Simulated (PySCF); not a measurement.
## TiF4(tmeda): computed shieldings and shifts

TiF4(tmeda), C6H16F4N2Ti, point group C2.

Bonds: Ti1-F2, Ti1-F3, Ti1-N4, Ti1-N9, Ti1-F28, Ti1-F29, N4-C5, N4-C6, N4-C7, C7-C8, C8-N9, N9-C10, N9-C11. C5 carries H12, H13, H14; C6 carries H15, H16, H17; C7 carries H18, H19; C8 carries H20, H21; C10 carries H22, H23, H24; C11 carries H25, H26, H27.

GIAO calculations in PySCF 2.14 on the PBE0-D3(BJ)/def2-SVP structure: isolated species, non-relativistic, equivalent atoms averaged; basis pcSseg-1 (pcSseg-2 on Ti).

Question: Give the isotropic shieldings (ppm) with B3LYP, PBE, PBE0.

Answer: 
| atoms | environment | B3LYP | PBE | PBE0 |
| --- | --- | --- | --- | --- |
| Ti1 | Ti bonded to 4 F, 2 N | 25 | -95 | 77 |
| F28/F29 | fluorine bonded to Ti | -113.1 | -127.3 | -99.8 |
| F2/F3 | fluorine bonded to Ti | -34.3 | -58.5 | -21.3 |
| N4/N9 | nitrogen bonded to 3 C, Ti | 189.6 | 186.9 | 198.6 |
| C7/C8 | carbon bonded to C, N, 2 H | 121.1 | 120.9 | 127.7 |
| C5/C6/C10/C11 | carbon bonded to N, 3 H | 130.3 | 130.4 | 136.4 |
| H12/H13/H14/H15/H16/H17/H22/H23/H24/H25/H26/H27 | hydrogen on a carbon bonded to N | 28.84 | 28.63 | 28.73 |
| H18/H19/H20/H21 | hydrogen on a carbon bonded to C, N | 29.08 | 28.83 | 28.96 |
| HOMO–LUMO gap (eV) | – | 5.99 | 4.17 | 6.54 |

Question: And the chemical shifts, against references computed in the same way?

Answer: 
```
                                          atoms  nucleus, reference  B3LYP    PBE   PBE0
                                            Ti1         ⁴⁹Ti, TiCl4  -1027   -892  -1017
                                        F28/F29          ¹⁹F, CFCl3  285.1  272.0  277.1
                                          F2/F3          ¹⁹F, CFCl3  206.3  203.3  198.6
                                          N4/N9            ¹⁵N, NH3   74.0   78.1   67.0
                                          C7/C8            ¹³C, TMS   58.2   59.1   56.8
                                  C5/C6/C10/C11            ¹³C, TMS   49.0   49.6   48.1
H12/H13/H14/H15/H16/H17/H22/H23/H24/H25/H26/H27             ¹H, TMS   2.54   2.57   2.53
                                H18/H19/H20/H21             ¹H, TMS   2.31   2.37   2.30
```

Question: Which part of the shielding of Ti1 depends on the functional?

Answer: Diamagnetic: B3LYP 1610, PBE 1612, PBE0 1610 ppm; paramagnetic: B3LYP -1585, PBE -1707, PBE0 -1533 ppm. The diamagnetic part, set mainly by inner electrons, hardly moves; the paramagnetic part goes with low-lying magnetically allowed excitations and carries the spread.

The averaged H atoms aren't alike in the static structure (σ from 28 to 30 ppm); the average presumes fast exchange among these sites. Unscaled 19F shifts against computed CFCl3 carry errors that often reach 10 to 50 ppm. Experimental scales use liquid or dissolved standards, which lie at an offset from isolated NH3 (liquid NH3: subtract about 20 ppm).

Wall time of the runs with 29 atoms in the input: PBE0/pcSseg-1 Ti:pcSseg-2 NMR shielding, 2.1 min; B3LYP/pcSseg-1 Ti:pcSseg-2 NMR shielding, 2.2 min; PBE/pcSseg-1 Ti:pcSseg-2 NMR shielding, 3.3 min. They ran on 2 threads of Intel Xeon Platinum 8488C. The times give a sense of scale, and aren't a controlled comparison. The hosts were shared, so the times are rough.
